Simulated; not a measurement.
Results of a calculation; reference values are marked as such.
Excited configurations of Fr LXXVIII: one electron is placed in a higher orbital outside [He] 2s2 2p5. The ground configuration is [Ne]. Level of theory: scalar-relativistic Kohn-Sham, PBE, spin-polarised, spherical densities, finite nucleus; open shells are filled with parallel spins first (spin-orbit coupling, left out, can overturn this in heavy ions); Fermi nuclear charge, rms radius 5.6951 fm (a radial shooting solver on a logarithmic mesh with Libxc functionals). Excitation = E - E(ground); binding = E(ion) - E, where the ion is the core of charge +78; n* = 78/sqrt(2 binding) in atomic units. These energies are relativistic, and a one-electron ion of charge +78 with no core already has n* below n in this formula (scalar-relativistic equation, point nucleus: 4s 3.854, 5f 4.978, 6f 5.974, 7p 6.908, 7f 6.971). The quantum defect is therefore taken as that value minus n*, so that it holds no relativistic shift of the bare ion.

outer orbital	excitation (eV)	binding (eV)	n*	quantum defect	eigenvalue (eV)	<r> (bohr)
4s	17268.3	5885.7	3.750	0.104	-5852.8	0.2704
5f	19800.1	3353.9	4.968	0.010	-3330.8	0.3975
6f	20824	2330.2	5.960	0.014	-2316.0	0.6063
7p	21386	1768.4	6.842	0.067	-1759.4	0.8879
7f	21442	1711.7	6.954	0.017	-1702.1	0.8535

The Delta-SCF ionisation energy is 23154 eV (NIST Atomic Spectra Database: 22330 eV, theoretical). Self-interaction in the functional shifts the binding energies and quantum defects, so they are the method's values and not measured ones. Open shells are spherical and high-spin; term and fine-structure splittings are not resolved. Spin-orbit splitting is averaged out at the scalar-relativistic level.

Cost: 7 timed runs behind this took 0.1 to 0.13 s of wall time each (median 0.12 s), on one thread (processor not recorded).
